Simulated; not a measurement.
Consider the ligand exchange at the Si–S bond: `C[Si@@H](Cl)S[Si@@H](F)Cl` + `[OH][GeH3]` → `F[SiH](Cl)[O][GeH3]` + `C[SiH](S)Cl`.

Isolated molecules relaxed with PBE0-D4/def2-TZVP; ΔE leaves out vibrations. CCSD(T)/CBS adds triple-zeta CCSD(T) − MP2 to the extrapolated MP2 energy (def2 sets, frozen cores). DFT in def2-TZVPP. For Ge outer-core shells are correlated without core-valence functions, which leaves a few kJ/mol of doubt a bond. Scalar relativity is left out up to krypton. One conformer a species, not always the lowest.

(1) Is it downhill or uphill in electronic energy at CCSD(T)/CBS, and by how much? (Estimate.)

(2) What do these levels give: ωB97X-V, ωB97M-V, B2PLYP, HF/def2-TZVPP, MP2/def2-TZVPP, SCS-MP2/def2-QZVPP? (Estimate.)

Largest T1 diagnostic among the species: 0.011.

Results:

(1) The calculation gave: Downhill: ΔE = -70.7 kJ/mol.

(2) The program gave: ωB97X-V -70.3, ωB97M-V -69.6, B2PLYP -77.0, HF/def2-TZVPP -99.5, MP2/def2-TZVPP -69.7, SCS-MP2/def2-QZVPP -75.1 kJ/mol.

From PBE to PBE0 (25 % exact exchange), in def2-TZVPP and without D4, ΔE moves by −5.9 kJ/mol. In def2-TZVPP, CCSD(T) changes the Hartree–Fock value by +24.3 kJ/mol (the triples alone add +5.0 kJ/mol) and MP2 changes it by +29.8 kJ/mol. The D4 term adds +9.3 kJ/mol with B3LYP and +5.3 kJ/mol with PBE0; it sums over pairs of atoms, weighted by their polarisabilities, and B3LYP, whose exchange is more repulsive, gets the larger term.

B3LYP here is the variant with VWN-RPA as its local correlation; programs differ in this.

Wall-clock times of runs on species here (6 to 12 atoms): PBE0-D4/def2-TZVPP single point (4 runs), 0.4 to 4.5 s each on 2 to 4 threads, plus one NVIDIA H100 GPU for one of the runs; PBE0-D4/def2-TZVP vibrational analysis (3 runs), 11 s to 2.3 min each on 2 to 4 threads. They ran on various AMD EPYC, Arm Neoverse and Intel Xeon processors (where recorded). Some hosts and some GPUs were shared with other jobs. The program was a development build.
